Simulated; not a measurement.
Reactions of C$_{2}$H$_{5}$ISi (`C=C[SiH2]I`).

Calculated with an electronic-structure code (gas phase, PBE0-D4/def2-TZVP geometries, no zero-point term in ΔE). CCSD(T)/CBS adds triple-zeta CCSD(T) − MP2 to the extrapolated MP2 energy (def2 sets, frozen cores). This one scheme is used for every species. Double bonds are as drawn, so ΔE can hold a change between cis and trans. DFT in def2-TZVPP. Elements past krypton have def2 core potentials. For Br, Ge, I outer-core shells are correlated without core-valence functions, which leaves a few kJ/mol of doubt a bond. Scalar relativity is left out up to krypton. One conformer a species, not always the lowest.

| reaction | ωB97X-V (kcal/mol) | CCSD/CBS(def2) (kcal/mol) | CCSD(T)/CBS(def2) (kcal/mol) |
| --- | --- | --- | --- |
| `C=C[SiH2]I` + `N/C(F)=C\O` → `C=C[SiH2]N` + `O/C=C(/F)I` | 16.1 | 15.3 | 14.6 |
| `C=C[SiH2]I` + `N/C=C/CBr` → `N/C=C\[SiH2]I` + `C=CCBr` | -3.9 | -3.5 | -3.8 |
| `C=C[SiH2]I` + `CF` → `C=C[SiH3]` + `FCI` | 32.9 | 34.3 | 33.7 |
| `C=C[SiH2]I` + `CB(F)[SiH2]F` → `C=C[SiH2][SiH2]F` + `CB(F)I` | 0.2 | 0.8 | 0.2 |
| `C=C[SiH2]I` + `FC[SiH2][SiH2]F` → `FC[SiH2]I` + `C=C[SiH2][SiH2]F` | 1.1 | 1.1 | 1.1 |
| `C=C[SiH2]I` + `C=C[CH2][GeH3]` → `C=C[SiH2][GeH3]` + `C=CCI` | 23.9 | 24.3 | 23.7 |
| `C=C[SiH2]I` + `N[SiH3]` → `C=C[SiH2]N` + `[SiH3]I` | 0.0 | 0.3 | 0.4 |
| `C=C[SiH2]I` + HBr → `C=C[SiH2]Br` + HI | -2.3 | -1.8 | -1.5 |
| `C=C[SiH2]I` + `[OH][AlH2]` → `C=C[O][AlH2]` + `[SiH3]I` | 14.3 | 17.0 | 17.3 |
| `C=C[SiH2]I` + `[OH][GeH2][SiH](O)F` → `O[SiH](F)[SiH2]I` + `C=[CH][GeH2][OH]` | 3.6 | 3.7 | 3.4 |

Largest T1 diagnostic: 0.013, for `C=C[O][AlH2]`.

Wall times of runs on species here (2 to 12 atoms): PBE0-D4/def2-TZVPP single point (28 runs), 0.35 to 6.5 s each; PBE0-D4/def2-TZVP vibrational analysis (22 runs), 3.5 s to 6.1 min each. They ran on 2 to 4 threads of various AMD EPYC, Arm Neoverse and Intel Xeon processors (where recorded). Some hosts were shared, so the times are rough. The program was a development build.
